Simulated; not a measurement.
Nudged elastic band run: CH₇BFN

The input (input.yaml):

```yaml
crystal:
  periodic: [false, false, false]
  atoms:
    - { symbol: B, position_ang: [0.089398, 0.127259, 0.192477] }
    - { symbol: F, position_ang: [0.196341, -0.614308, 1.36597] }
    - { symbol: C, position_ang: [1.372616, 0.069529, -0.747718] }
    - { symbol: H, position_ang: [1.499838, -0.952669, -1.15045] }
    - { symbol: H, position_ang: [1.312128, 0.741265, -1.627673] }
    - { symbol: H, position_ang: [2.313243, 0.308159, -0.20575] }
    - { symbol: H, position_ang: [-0.9978, -0.004019, -0.377381] }
    - { symbol: "N", position_ang: [0.01768, 1.668185, 0.7691] }
    - { symbol: H, position_ang: [0.90761, 1.901298, 1.239983] }
    - { symbol: H, position_ang: [-0.147843, 2.351159, 0.015867] }
    - { symbol: H, position_ang: [-0.741614, 1.742542, 1.462677] }
basis:
  gaussian: { orbitals: "6-31G*" }
hamiltonian:
  xc: lda
neb:
  order_check: false
  images: 7
  f_tol: 0.03
  max_iterations: 60
  initial_path: linear
  final_atoms:
    - { symbol: B, position_ang: [0.07866396, 0.71371615, -0.32701334] }
    - { symbol: F, position_ang: [-0.1404186, -0.47638155, 1.78512136] }
    - { symbol: C, position_ang: [1.41801258, 0.05969257, -0.76294584] }
    - { symbol: H, position_ang: [1.37003295, -1.03861456, -0.6525841] }
    - { symbol: H, position_ang: [1.5898611, 0.25239387, -1.84105305] }
    - { symbol: H, position_ang: [2.30455795, 0.42414724, -0.20970827] }
    - { symbol: H, position_ang: [-0.99830616, 0.38639837, -0.76513641] }
    - { symbol: "N", position_ang: [0.08012228, 1.83243146, 0.55240786] }
    - { symbol: H, position_ang: [0.95325429, 2.29145278, 0.82811132] }
    - { symbol: H, position_ang: [-0.74930377, 2.41009086, 0.70384857] }
    - { symbol: H, position_ang: [-0.0848796, 0.48307281, 1.62605392] }
```

Run as:

```bash
$ dft run input.yaml --threads 1 --pin off --max-ram 2048MiB --backend cpu --events-out ev --progress --plain --runs-dir out
```

Output, in part (warnings, iteration lines, the closing report on the highest movable image, with atoms numbered from 0):

```
NEB end point (image 0): max|allowed force component| = 3.759e-3 eV/Å (the criterion of neb.relax_end_points is 1.000e-2)
NEB end point (image 8): max|allowed force component| = 8.059e-3 eV/Å (the criterion of neb.relax_end_points is 1.000e-2)
NEB iter   1: max|band force component| = 1.030e1 eV/Å  barrier→ = 2.7913 eV  barrier← = 1.6094 eV  Δτ_max = 0.2000 Å  (234 SCF iters)
NEB iter   2: max|band force component| = 2.454e0 eV/Å  barrier→ = 1.3811 eV  barrier← = 0.1992 eV  Δτ_max = 0.2000 Å  (214 SCF iters)
NEB iter   3: max|band force component| = 2.509e0 eV/Å  barrier→ = 1.2210 eV  barrier← = 0.0391 eV  Δτ_max = 0.0993 Å  (223 SCF iters)
NEB iter   4: max|band force component| = 7.824e-1 eV/Å  barrier→ = 1.2044 eV  barrier← = 0.0225 eV  Δτ_max = 0.1119 Å  (197 SCF iters)
NEB iter   5: max|band force component| = 9.128e-1 eV/Å  barrier→ = 1.1993 eV  barrier← = 0.0174 eV  Δτ_max = 0.0565 Å  (202 SCF iters)
NEB iter   6: max|band force component| = 3.609e-1 eV/Å  barrier→ = 1.1972 eV  barrier← = 0.0152 eV  CI = image 7  Δτ_max = 0.1125 Å  (201 SCF iters)
NEB iter   7: max|band force component| = 4.074e-1 eV/Å  barrier→ = 1.1973 eV  barrier← = 0.0154 eV  CI = image 7  Δτ_max = 0.0452 Å  (198 SCF iters)
NEB iter   8: max|band force component| = 1.296e-1 eV/Å  barrier→ = 1.1973 eV  barrier← = 0.0154 eV  CI = image 7  Δτ_max = 0.0191 Å  (201 SCF iters)
NEB iter   9: max|band force component| = 6.856e-2 eV/Å  barrier→ = 1.1973 eV  barrier← = 0.0154 eV  CI = image 7  Δτ_max = 0.0080 Å  (196 SCF iters)
NEB iter  10: max|band force component| = 2.503e-2 eV/Å  barrier→ = 1.1973 eV  barrier← = 0.0154 eV  CI = image 7  Δτ_max = 0.0000 Å  (382 SCF iters)
Total energy: -5986.37515920 eV, -219.9952293897 hartree
Atom 0 at     0.073066     0.631617    -0.234175 Å, force     0.002479     0.004209    -0.000179 eV/Å
Atom 1 at    -0.248945    -0.434568     1.506954 Å, force    -0.003983    -0.001143     0.004422 eV/Å
Atom 2 at     1.429451     0.024390    -0.699346 Å, force     0.000152     0.000709    -0.000774 eV/Å
Atom 3 at     1.372726    -1.069026    -0.839191 Å, force    -0.000444     0.000453     0.000317 eV/Å
Atom 4 at     1.693934     0.453208    -1.687463 Å, force     0.001021    -0.000221    -0.001353 eV/Å
Atom 5 at     2.270280     0.239668    -0.011755 Å, force    -0.001106     0.000315     0.000216 eV/Å
Atom 6 at    -0.982361     0.393314    -0.771083 Å, force    -0.000191    -0.000656     0.001271 eV/Å
Atom 7 at     0.090876     1.808497     0.622975 Å, force     0.003346    -0.000588    -0.006279 eV/Å
Atom 8 at     0.982068     2.271790     0.823587 Å, force    -0.002302    -0.002242     0.002234 eV/Å
Atom 9 at    -0.700055     2.455586     0.633490 Å, force    -0.003091     0.003032    -0.000265 eV/Å
Atom 10 at    -0.159443     0.563926     1.593110 Å, force     0.004118    -0.003869     0.000388 eV/Å
Dipole moment:     0.133202     0.630420     0.070970 e Å
```

The forces met the threshold. Another band between the same ends (7 images) ends at a top of the same energy, where a vibrational analysis finds 1 clearly imaginary mode. The orbitals stay closed-shell, which can raise the energy where a bond breaks towards radicals; this wasn't checked here.

Final band (atoms are numbered from 1 in the order of the input):

```
image  path coordinate (Å)  energy (kJ/mol)  B1–F2 (Å)  N8–H11 (Å)  F2–H11 (Å)
    0                 0.00              0.0       1.39        1.03        2.54
    1                 0.40              1.0       1.39        1.03        2.40
    2                 0.80              3.3       1.40        1.03        2.29
    3                 1.20              5.9       1.40        1.03        2.21
    4                 1.60              8.7       1.41        1.03        2.07
    5                 2.00             27.6       1.46        1.06        1.64
    6                 2.40             93.0       1.69        1.27        1.22
    7                 2.79            115.5       2.07        1.60        1.01
    8                 3.26            114.0       2.43        1.73        0.97
```

The run took 110 s on 1 thread of Arm Neoverse V1, with other jobs on the host, peak memory 0.1 GiB.
